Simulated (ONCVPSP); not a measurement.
# Pseudopotentials across the periodic table

Generated with ld1.x 7.5 (TM, RRKJ, ultrasoft, PAW), atompaw 4.2 or ONCVPSP 4.0.1. The cutoff is in Ry: for ld1.x and atompaw files where the sum of valence levels is converged to 10 mRy in a Bessel basis, for ONCV files where the hardest occupied wave has 1 mHa per electron of residual kinetic energy. The error is the largest all-electron minus pseudo excitation energy over each file’s own test configurations (ionisations up to +4, promotions, holes and added fractions of an electron), all of which were solved. The labels leave out finer settings (local radius, basis sizes, second energies), which also bear on the numbers. Spin-polarised tests are not counted. The rows are a selection from randomly drawn settings: files with unsolved tests, undetermined cutoffs or missed reference levels are left out.

A true bound ghost makes a file unfit for plane-wave use even where its test errors are small: the radial tests pick states by their node count and pass the ghost by.

```tsv
element	potential	cutoff (Ry)	largest error (meV)	bound ghosts
N	ONCV, PBE, scalar-relativistic, rc 0.75/2.25/2.05 (spd), local smoothed, core correction yes, reference 2s2 2p2, qcut 8.4/4.8/5.4, projectors 2/2/2	461	+2552	s
F	ONCV, PBE, scalar-relativistic, rc 0.85/0.90/0.75 (spd), local smoothed, core correction no, reference 2s2 2p5, qcut 7.2/7.3/11.3, projectors 3/2/3	477	+411	d
Co	ONCV, LDA (Perdew-Wang 92), scalar-relativistic, rc 1.15/0.80/1.30 (spd), local smoothed, core correction yes, reference 3s2 3p6 3d7 4s2, qcut 8.7/8.6/10.6, projectors 2/2/3	99	-75	none
Gd	ONCV, PBE, fully relativistic, rc 2.35/1.65/2.95/1.00 (spdf), local smoothed, core correction yes, reference 4f7 5s2 5p6 5d1 6s1.5, qcut 4.3/4.4/4.5/20.3, projectors 2/2/2/2	300	+6.0	s
Pu	ONCV, PBE, scalar-relativistic, rc 3.25/2.05/4.00/1.65 (spdf), local smoothed, core correction no, reference 5f5.5 6p6 6d0.5 7s2, qcut 1.9/4.6/4.1/11.3, projectors 2/2/2/2	92	-128	s
Es	ONCV, PBE, scalar-relativistic, rc 2.45/2.30/2.40/1.60 (spdf), local smoothed, core correction yes, reference 5f11 6s2 6p6 7s1 7p1, qcut 4.8/4.6/4.1/12.8, projectors 2/2/2/2	111	-10	s, p
Lr	ONCV, Wu-Cohen, scalar-relativistic, rc 2.30/3.70/2.45/1.10 (spdf), local smoothed, core correction yes, reference 5f13.5 6d0.5 7s2 7p1, qcut 2.2/2.2/3.7/17.5, projectors 2/2/2/2	204	-237	s, p
```

Fill in the row for Ac: ONCV, LDA (Perdew-Wang 92), fully relativistic, rc 2.55/2.80/1.55/2.60 (spdf), local smoothed, core correction no, reference 5d10 6s2 6p6 6d1 7s0.5, qcut 5.1/6.2/10/4.1, projectors 2/2/2/1.

cutoff 76 Ry, largest error -23 meV, bound ghosts: s, p3/2, f7/2, p1/2, f5/2.

Cost: 8 timed runs behind this took 4.1 to 12 s of wall time each (median 8.4 s), on one thread (processor not recorded).
